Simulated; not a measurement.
Program: an electronic-structure code. Geometries: PBE0-D4/def2-TZVP. ΔE: electronic, gas phase. CCSD(T)/CBS adds triple-zeta CCSD(T) − MP2 to the extrapolated MP2 energy (def2 sets, frozen cores). This one scheme is used for every species. Functionals use def2-TZVPP. Each species was taken in one conformer, which may not be the lowest.

Reaction (ligand exchange at the Al–C bond): `[CH3][Al]([F])[CH2]F` + CH₃OH → `C[O][Al]([CH3])[F]` + `CF`

```
             level  ΔE (kJ/mol)  difference from CCSD(T)/CBS
            PBE-D4       -148.3                         13.3
           PBE0-D4       -153.8                          7.8
            r2SCAN       -161.4                          0.2
     HF/def2-TZVPP       -175.9                        -14.3
SCS-MP2/def2-TZVPP       -170.0                         -8.4
   CCSD/def2-TZVPP       -165.8                         -4.2
CCSD(T)/def2-TZVPP       -164.3                         -2.7
    MP2/def2-QZVPP       -168.0                         -6.4
      HF/CBS(def2)       -177.0                        -15.4
    CCSD/CBS(def2)       -163.1                         -1.5
       CCSD(T)/CBS       -161.6                            0
```

Largest T1 diagnostic among the species: 0.012.

From PBE to PBE0 (25 % exact exchange), in def2-TZVPP and without D4, ΔE moves by −5.5 kJ/mol. In def2-TZVPP, CCSD(T) changes the Hartree–Fock value by +11.6 kJ/mol (the triples alone add +1.5 kJ/mol) and MP2 changes it by +6.6 kJ/mol.

CCSD(T)/CBS has its own doubt, a few kJ/mol and more with outer-core shells, so smaller differences from it don't rank the levels.

Wall times of runs on species here (5 to 11 atoms): PBE-D4/def2-TZVPP single point (4 runs), 0.7 to 1.7 s each on 2 to 4 threads; MP2/def2-QZVPP single point (2 runs), 12 to 14 s each on 4 threads; PBE0-D4/def2-TZVP vibrational analysis (3 runs), 7.5 s to 1.7 min each on 2 to 4 threads; CCSD(T)/def2-QZVPP single point (2 runs), 16 to 87 s each on 2 threads. The processor was Arm Neoverse V2 (where recorded). Some hosts were shared with other jobs. The program was a development build.
